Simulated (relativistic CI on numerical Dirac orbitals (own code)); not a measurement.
Radial Dirac CI calculation of Sr16+.

Command:

```sh
python run_levels.py task.json out
```

Input:

```
atom Sr  Z=38  charge=16  electrons=22
nucleus A=88  rms_radius_fm=4.2240
hamiltonian dirac-coulomb  breit=on  qed=on  c_scale=1
orbitals kli  potential=per-configuration
slater_scale 1
correlation none
mixing on
grid step=0.0125 r_max=6.2
scf mixing=0.4 start=green max_iterations=150 tolerance=1e-05 node_fill=0.05
configurations
  [Ar] 3d4
  [Ne] 3s2 3p5 3d5
end
```

Output:

```
SCF 1: [Ar] 3d4
 iter      energy (Ha)   residual   last orbital (Ha)
    1     -3010.952135   3.94e+00    -38.77260
    2     -3040.157143   2.11e+00    -30.22790
    3     -3051.301110   1.23e-01    -22.27029
    4     -3051.356117   7.99e-02    -22.68499
    5     -3051.368922   3.88e-03    -22.39272
    6     -3051.368939   5.77e-04    -22.37769
    7     -3051.368936   4.99e-05    -22.37455
    8     -3051.368937   1.66e-06    -22.37477
SCF 2: [Ne] 3s2 3p5 3d5
 iter      energy (Ha)   residual   last orbital (Ha)
    1     -3004.964727   3.98e+00    -38.77260
    2     -3035.191989   2.12e+00    -30.12369
    3     -3046.600346   1.31e-01    -22.13126
    4     -3046.665356   8.50e-02    -22.57226
    5     -3046.679998   4.68e-03    -22.26319
    6     -3046.680023   7.20e-04    -22.24614
    7     -3046.680016   9.16e-05    -22.24218
    8     -3046.680018   2.02e-06    -22.24258
orbital energies (Ha): 2s -99.3145  2p1/2 -92.2672  2p3/2 -89.7436  3s -29.7455  3p1/2 -27.1940  3p3/2 -26.7260  3d3/2 -22.4681  3d5/2 -22.3748
configuration averages (Ha): Dirac-Coulomb, Breit, QED
  3p6 3d4                      -3051.368937    1.688352    1.152428
  3p5 3d5                      -3046.680018    1.675260    1.151985
levels: no., configuration, term, J, E (cm-1), weight
   1 3p6 3d4                5D   0                0.0  0.92
   2 3p6 3d4                5D   1             3637.4  0.96
   3 3p6 3d4                5D   2             8719.4  0.98
   4 3p6 3d4                5D   3            14271.4  0.98
   5 3p6 3d4                5D   4            19874.0  0.95
   6 3p6 3d4                3P   0            61133.0  0.84
   7 3p6 3d4                3H   4            64498.2  0.73
   8 3p6 3d4                3H   5            71998.6  0.88
   9 3p6 3d4                3P   1            75454.7  0.93
  10 3p6 3d4                3H   6            76300.6  0.91
  11 3p6 3d4                3G   3            77265.9  0.50
  12 3p6 3d4                3F   2            79835.6  0.93
  13 3p6 3d4                3F   4            83329.7  0.55
  14 3p6 3d4                3P   2            92173.5  0.86
lowest total energy -3049.022455 Ha
end: converged
```

Against the reference input this run has: SCF tolerance 1e-05. The reference run ends at -3049.022455 Ha with Breit and QED terms. The change (SCF tolerance 1e-05) leaves the energy and the levels as they were.
